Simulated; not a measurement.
M(CO)Me with several metals: vertical EA (eV) at several levels, gas phase, relaxed structures. Core potentials for Ag, Au in the def2 sets, no spin–orbit coupling. A negative affinity means that the extra electron isn't bound at that geometry and level; within about 0.2 eV of zero the sign isn't settled. Names give formal oxidation states. The structures are stationary points that may keep the symmetry of their start. Remarks come from the PBE and PBE0 runs and from stability tests at other levels; not every state was tested. A HOMO above zero means that the electron is unbound at that level and held by the basis, or that self-interaction error raises the level; the energy of removing that electron tells which. HOMO above LUMO (over both spins in singlets and doublets, within one spin in higher multiplets; at PBE or PBE0), or a gap under 0.15 eV within one spin, warns that the state may not be the lowest or that an electron is smeared out.

```csv
species,state,geometry,PBE-D4/def2-TZVPD,r2SCAN-D4/def2-TZVPD,PBE0-D4/def2-TZVPD,remarks
Au(CO)Me (C2H3AuO),singlet to doublet,PBE0-D4/def2-SVP,-0.04,-0.02,-0.01,"HOMO above zero (-1 doublet), gap within one spin near zero at PBE or PBE0 (-1 doublet)"
Ag(CO)Me (C2H3AgO),singlet to doublet,PBE-D4/def2-SVP,0.20,0.23,0.23,HOMO above zero (-1 doublet)
```

Estimate the rows for Cu(CO)Me (C2H3CuO) (singlet to doublet, PBE-D4/def2-SVP geometry).


| species | state | geometry | PBE-D4/def2-TZVPD | r2SCAN-D4/def2-TZVPD | PBE0-D4/def2-TZVPD | remarks |
| --- | --- | --- | --- | --- | --- | --- |
| Cu(CO)Me (C2H3CuO) | singlet to doublet | PBE-D4/def2-SVP | 0.22 | 0.26 | 0.27 | HOMO above zero (-1 doublet) |

Over the 3 species that have every level, the mean is 0.13 at PBE-D4/def2-TZVPD, 0.16 at r2SCAN-D4/def2-TZVPD, 0.16 at PBE0-D4/def2-TZVPD.

Wall-clock times with 7 atoms in the input: PBE0-D4/def2-TZVP single point (3 runs), 1.1 to 2.3 s each; PBE0-D4/def2-TZVPD single point (6 runs), 1.6 to 38 s each; PBE-D4/def2-TZVPD single point (6 runs), 1.5 to 37 s each; PBE0-D4/def2-SVP relaxation, 14 s; r2SCAN-D4/def2-TZVPD single point (6 runs), 2.6 to 72 s each; PBE-D4/def2-SVP relaxation (2 runs), 4.9 to 38 s each. They ran on 4 threads of various Arm Neoverse and Intel Xeon processors. This isn't a like-for-like benchmark. The hosts were shared, so the times are rough. The program was a development build.
